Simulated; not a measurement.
Values are calculated unless marked as measured or tabulated.
Correlation energies from several functionals, in hartree. Species: As [Ar] 3d10 4s2 4p3; K15+ [He] 2s2; Rg [Rn] 5f14 6d10 7s1; Tb4+ [Xe] 4f7. Level of theory: non-relativistic Kohn-Sham, exchange-only B88, spin-polarised, spherical densities, point nucleus (a radial shooting solver on a logarithmic mesh with Libxc functionals). Every spin shell is full or empty, so the densities are truly spherical. Functionals are evaluated on that one density, not self-consistently.

functional,As,K15+,Rg,Tb4+
PW92,-2.9252,-0.40817,-12.083,-6.2270
VWN5,-2.9393,-0.40998,-12.129,-6.2536
PZ,-2.9197,-0.40807,-12.100,-6.2197
Chachiyo,-2.8803,-0.40323,-11.964,-6.1452
PBE,-1.5559,-0.10915,-7.3456,-3.5443
PBEsol,-1.7827,-0.13707,-8.1591,-3.9904
LYP,-1.5557,-0.13787,-6.1959,-3.2434
PW91,-1.6896,-0.13717,-7.8450,-3.8244
AM05,-2.7002,-0.35831,-11.465,-5.8384
OP (B88),-1.4950,-0.15890,-6.1154,-3.1728
revTPSS,-1.5836,-0.11492,-7.3894,-3.5785
SCAN,-1.5681,-0.11548,-7.3992,-3.5678
r2SCAN,-1.5793,-0.11592,-7.3978,-3.5852
B95,-1.8571,-0.17756,-9.1854,-4.4068
Tao-Mo,-1.4839,-0.087585,-7.2174,-3.4500

Run times: 4 timed runs behind this took 0.12 to 0.53 s of wall time each, on one thread of Arm Neoverse N1. The hosts were shared with other jobs.
